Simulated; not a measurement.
`OC#[C][GeH3]` + `[GeH3][SeH]` → `[GeH3][Se][GeH3]` + `C#CO`  (ligand exchange at a Ge–C bond)

Computed with an electronic-structure code on PBE0-D4/def2-TZVP structures; ΔE is electronic, products minus reactants. CCSD(T)/CBS adds triple-zeta CCSD(T) − MP2 to the extrapolated MP2 energy (def2 sets, frozen cores). This one scheme is used for every species. Functionals use def2-TZVPP. B3LYP here is the variant with VWN-RPA as its local correlation; programs differ in this. For Ge, Se outer-core shells are correlated without core-valence functions, which leaves a few kJ/mol of doubt a bond. Scalar relativity is left out up to krypton. Each species was taken in one conformer, which may not be the lowest.

```json
{"level": "revPBE-D4", "ΔE (kJ/mol)": "-41.6", "difference from CCSD(T)/CBS": "-0.5"}
{"level": "BLYP-D4", "ΔE (kJ/mol)": "-42.1", "difference from CCSD(T)/CBS": "-1.0"}
{"level": "r2SCAN-D4", "ΔE (kJ/mol)": "-39.4", "difference from CCSD(T)/CBS": "1.7"}
{"level": "B97M-V", "ΔE (kJ/mol)": "-33.2", "difference from CCSD(T)/CBS": "7.9"}
{"level": "B3LYP-D4", "ΔE (kJ/mol)": "-42.5", "difference from CCSD(T)/CBS": "-1.4"}
{"level": "r2SCANh-D4", "ΔE (kJ/mol)": "-40.3", "difference from CCSD(T)/CBS": "0.8"}
{"level": "CAM-B3LYP-D4", "ΔE (kJ/mol)": "-37.6", "difference from CCSD(T)/CBS": "3.5"}
{"level": "PBE", "ΔE (kJ/mol)": "-38.7", "difference from CCSD(T)/CBS": "2.4"}
{"level": "r2SCAN", "ΔE (kJ/mol)": "-38.7", "difference from CCSD(T)/CBS": "2.4"}
{"level": "PBE0", "ΔE (kJ/mol)": "-39.6", "difference from CCSD(T)/CBS": "1.5"}
{"level": "r2SCANh", "ΔE (kJ/mol)": "-39.4", "difference from CCSD(T)/CBS": "1.7"}
{"level": "CAM-B3LYP", "ΔE (kJ/mol)": "-33.9", "difference from CCSD(T)/CBS": "7.2"}
{"level": "RPA@PBE/def2-TZVPP", "ΔE (kJ/mol)": "-29.5", "difference from CCSD(T)/CBS": "11.6"}
{"level": "CCSD/def2-TZVPP", "ΔE (kJ/mol)": "-34.2", "difference from CCSD(T)/CBS": "6.9"}
{"level": "SCS-MP2/def2-QZVPP", "ΔE (kJ/mol)": "-37.1", "difference from CCSD(T)/CBS": "4.0"}
{"level": "MP2/CBS(def2)", "ΔE (kJ/mol)": "-43.9", "difference from CCSD(T)/CBS": "-2.8"}
{"level": "CCSD(T)/CBS", "ΔE (kJ/mol)": "-41.1", "difference from CCSD(T)/CBS": "0"}
```

Largest T1 diagnostic among the species: 0.013.

At CCSD(T), def2-SVP lies +9.9 kJ/mol from the extrapolated value and def2-TZVPP +6.7 kJ/mol. Leaving LDA and LC-ωPBE aside and taking each functional with its dispersion term where it has one, the values, not all of them listed here, spread over 11.3 kJ/mol, from BHLYP-D4 to B97M-V.

CCSD(T)/CBS has its own doubt, a few kJ/mol and more with outer-core shells, so smaller differences from it don't rank the levels.

Wall times of runs on species here (5 to 9 atoms): revPBE-D4/def2-TZVPP single point (4 runs), 0.4 to 2.4 s each; PBE-D4/def2-TZVPP single point (4 runs), 0.5 to 2.6 s each; CAM-B3LYP-D4/def2-TZVPP single point (4 runs), 0.55 to 3.9 s each; r2SCANh-D4/def2-TZVPP single point (4 runs), 1 to 5.5 s each; MP2/def2-QZVPP single point (3 runs), 12 to 23 s each; PBE0-D4/def2-TZVP vibrational analysis (4 runs), 10 s to 2.4 min each. They ran on 2 to 4 threads of Arm Neoverse N1 or Arm Neoverse V2. The hosts were shared with other jobs. The program was a development build.
